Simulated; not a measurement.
All-electron atom: neutral copernicium in [Rn] 5f14 6d10 7s2 (a chosen configuration; the ground configuration is not known). All-electron calculation, Dirac Kohn-Sham, PW91, spin-unpolarised, spherical densities, finite nucleus; Fermi nuclear charge, rms radius 6.07 fm (estimated from 0.836 A^(1/3) + 0.57 fm). Program: a radial shooting solver on a logarithmic mesh with Libxc functionals.

Normalised radial functions P(r) = r R(r) (large component), r in bohr:

| r | 6p3/2 | 7s1/2 |
|---|---|---|
| 0.001004 | 0.0031 | 0.0515 |
| 0.001382 | 0.0055 | 0.0584 |
| 0.001903 | 0.0096 | 0.0642 |
| 0.002642 | 0.0167 | 0.0676 |
| 0.003638 | 0.0282 | 0.0664 |
| 0.005011 | 0.0466 | 0.0578 |
| 0.006956 | 0.0754 | 0.0383 |
| 0.009579 | 0.1150 | 0.0069 |
| 0.01319 | 0.1639 | -0.0346 |
| 0.01831 | 0.2114 | -0.0766 |
| 0.02522 | 0.2271 | -0.0953 |
| 0.03473 | 0.1699 | -0.0651 |
| 0.04821 | 0.0049 | 0.0241 |
| 0.06639 | -0.2109 | 0.1170 |
| 0.09143 | -0.3035 | 0.1093 |
| 0.1269 | -0.0750 | -0.0496 |
| 0.1748 | 0.3245 | -0.1788 |
| 0.2407 | 0.3509 | -0.0397 |
| 0.3341 | -0.2288 | 0.2249 |
| 0.4601 | -0.5969 | 0.1252 |
| 0.6337 | -0.0370 | -0.2682 |
| 0.8727 | 0.8407 | -0.3140 |
| 1.211 | 1.0630 | 0.1709 |
| 1.668 | 0.6590 | 0.6419 |
| 2.297 | 0.2371 | 0.7230 |
| 3.189 | 0.0460 | 0.4899 |
| 4.392 | 0.0046 | 0.2216 |
| 6.048 | 0.0002 | 0.0664 |
| 8.396 | 0.0000 | 0.0098 |
| 11.56 | 0.0000 | 0.0007 |

6p3/2: eigenvalue -52.542 eV, 4 radial nodes at r = 0.0486, 0.135, 0.300, 0.642 bohr, <r> = 1.23 bohr, 90 % of the charge inside 1.76 bohr. 7s1/2: eigenvalue -9.393 eV, 6 radial nodes at r = 0.0101, 0.0447, 0.117, 0.252, 0.511, 1.10 bohr, <r> = 2.46 bohr, 90 % of the charge inside 3.63 bohr.

Cost: the run behind this needed 0.19 s on one thread (processor not recorded).
